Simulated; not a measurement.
All-electron atom: the dubnium ion Db96+ in [He] 2s2 2p5 (the NIST ground configuration).

Calculated with a radial shooting solver on a logarithmic mesh with Libxc functionals: Dirac Kohn-Sham, PBEsol, spin-unpolarised, spherical densities, point nucleus; open shells fill j = l - 1/2 first.

Energy parts (Ry):
total: -47643.9321
kinetic: 71720.0279
electron-nucleus: -121211.1746
Hartree: 2264.4887
exchange-correlation: -417.2742

Orbitals (lengths in bohr, moments of r in powers of bohr; r(max) is where P^2 peaks):
| orbital | occ. | eigenvalue (Ry) | r(max) | <1/r> | <r^4> | small-component weight |
|---|---|---|---|---|---|---|
| 1s1/2 | 2 | -12757.37 | 0.006162 | 162.1 | 9.142e-08 | 1.77e-01 |
| 2s1/2 | 2 | -3146.836 | 0.03861 | 43.07 | 0.00001075 | 4.39e-02 |
| 2p1/2 | 2 | -3087.427 | 0.02619 | 42.71 | 5.789e-06 | 4.38e-02 |
| 2p3/2 | 3 | -2507.190 | 0.03677 | 27.15 | 0.00001394 | 3.51e-02 |

The highest occupied level is 2p3/2 at -34112 eV. Summed over all electrons, <r^2> = 0.01646 bohr^2, which gives a Langevin (diamagnetic) susceptibility term of -0.013 x 10^-6 cm^3/mol.

Run time: the calculation behind this took 0.03 s (wall time) on one thread (processor not recorded).
